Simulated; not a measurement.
RuCO tetrabenzoporphyrin (C₃₇H₂₀N₄ORu), relaxed as a singlet with RKS PBE-D4/def2-SVP, starting from the force-field geometry. Force threshold 0.03 eV/Å.

In the def2 sets Ru takes a core potential; there is no spin–orbit coupling. Single mean-field runs in def2-SVP are fitted with def2-universal-jkfit. The restricted singlet is unstable towards broken spin symmetry in Hartree–Fock (as tested in another run); at PBE-D4/def2-SVP this wasn't settled.

Start:

```xyz
63

C     0.809    5.803    3.244
C    -0.401    5.451    3.913
C    -1.033    4.259    3.547
C    -0.488    3.427    2.567
C     0.714    3.766    1.928
C     1.356    4.976    2.271
C     1.044    2.765    1.004
C     2.160    2.746    0.164
C     2.484    1.739   -0.742
N     1.702    0.566   -1.022
C     2.405   -0.166   -2.006
C     1.970   -1.387   -2.535
C     0.803   -2.086   -2.177
N    -0.126   -1.699   -1.187
C    -1.149   -2.689   -1.148
C    -2.242   -2.655   -0.295
C    -2.593   -1.650    0.649
N    -1.831   -0.490    0.887
C    -2.480    0.257    1.893
C    -2.065    1.487    2.388
C    -0.906    2.195    2.031
N     0.025    1.797    1.061
C    -3.653   -0.478    2.235
C    -4.652   -0.158    3.171
C    -5.723   -1.064    3.336
C    -5.774   -2.257    2.580
C    -4.762   -2.509    1.634
C    -3.706   -1.613    1.476
C    -0.826   -3.679   -2.069
C    -1.463   -4.859   -2.411
C    -0.898   -5.712   -3.398
C     0.279   -5.357   -4.020
C     0.924   -4.163   -3.685
C     0.372   -3.337   -2.706
C     3.552    0.549   -2.363
C     4.572    0.277   -3.315
C     5.637    1.153   -3.476
C     5.653    2.343   -2.713
C     4.666    2.616   -1.786
C     3.614    1.725   -1.610
H     1.302    6.726    3.519
H    -0.809    6.107    4.637
H    -1.968    3.989    4.026
H     2.283    5.249    1.795
H     2.853    3.573    0.224
H     2.582   -1.818   -3.285
H    -2.940   -3.486   -0.383
H    -2.682    1.925    3.159
H    -4.638    0.738    3.763
H    -6.476   -0.856    4.048
H    -6.610   -2.926    2.698
H    -4.821   -3.422    1.051
H    -2.379   -5.155   -1.919
H    -1.415   -6.640   -3.668
H     0.712   -6.021   -4.785
H     1.858   -3.900   -4.168
H     4.521   -0.628   -3.906
H     6.394    0.956   -4.194
H     6.492    3.042   -2.850
H     4.721    3.503   -1.189
Ru    0.185   -0.173    0.232
C     1.135   -1.060    1.540
O     1.731   -1.611    2.341
```

```
step  energy (eV)  largest force component (eV/Å)  SCF passes
   1  -49202.9238                           5.239          28
   2  -49204.4068                           1.572          30
   3  -49204.6393                           0.569          24
   4  -49204.6775                           0.111          24
   5  -49204.6805                           0.073          25
   6  -49204.6808                           0.046          17
   7  -49204.6808                           0.003          16
```

Force components are those of the run's own axes.

End:

Cartesian coordinates in Å:
```
C 0.804 5.834 3.242
C -0.405 5.473 3.882
C -1.056 4.274 3.570
C -0.475 3.434 2.604
C 0.736 3.796 1.962
C 1.385 5.003 2.277
C 1.046 2.718 1.034
C 2.159 2.684 0.198
C 2.482 1.693 -0.726
N 1.748 0.545 -0.962
C 2.393 -0.179 -1.947
C 1.967 -1.399 -2.466
C 0.819 -2.104 -2.111
N -0.100 -1.713 -1.154
C -1.092 -2.675 -1.098
C -2.201 -2.645 -0.255
C -2.528 -1.650 0.663
N -1.785 -0.510 0.911
C -2.440 0.223 1.884
C -2.009 1.439 2.408
C -0.865 2.148 2.047
N 0.063 1.748 1.103
C -3.662 -0.463 2.274
C -4.679 -0.158 3.196
C -5.743 -1.057 3.331
C -5.799 -2.241 2.558
C -4.791 -2.548 1.637
C -3.718 -1.650 1.500
C -0.811 -3.725 -2.064
C -1.487 -4.908 -2.416
C -0.929 -5.717 -3.412
C 0.279 -5.356 -4.053
C 0.954 -4.179 -3.709
C 0.400 -3.364 -2.706
C 3.588 0.533 -2.375
C 4.577 0.252 -3.334
C 5.619 1.173 -3.500
C 5.675 2.357 -2.727
C 4.690 2.643 -1.774
C 3.644 1.720 -1.601
H 1.293 6.783 3.508
H -0.838 6.147 4.637
H -1.997 4.003 4.073
H 2.325 5.293 1.783
H 2.850 3.536 0.265
H 2.596 -1.848 -3.247
H -2.899 -3.490 -0.333
H -2.646 1.895 3.178
H -4.645 0.762 3.800
H -6.550 -0.841 4.048
H -6.648 -2.929 2.686
H -4.844 -3.471 1.040
H -2.428 -5.196 -1.924
H -1.437 -6.649 -3.704
H 0.694 -6.013 -4.833
H 1.893 -3.906 -4.214
H 4.542 -0.665 -3.940
H 6.407 0.975 -4.242
H 6.506 3.062 -2.880
H 4.742 3.567 -1.178
Ru 0.063 -0.059 0.086
C 0.983 -0.919 1.337
O 1.589 -1.487 2.163
```

By distances, no bond broke or formed. The bond that changes most is N18–Ru61, from 2.14 to 2.07 Å (atoms count from 1).

No frequencies were taken in this run, so the end may be a saddle point.

Run time 63 s (5 threads of AMD EPYC 7R13 on a shared host and a share (37 GiB) of an NVIDIA H100 80GB HBM3), peak host memory 1.2 GiB.
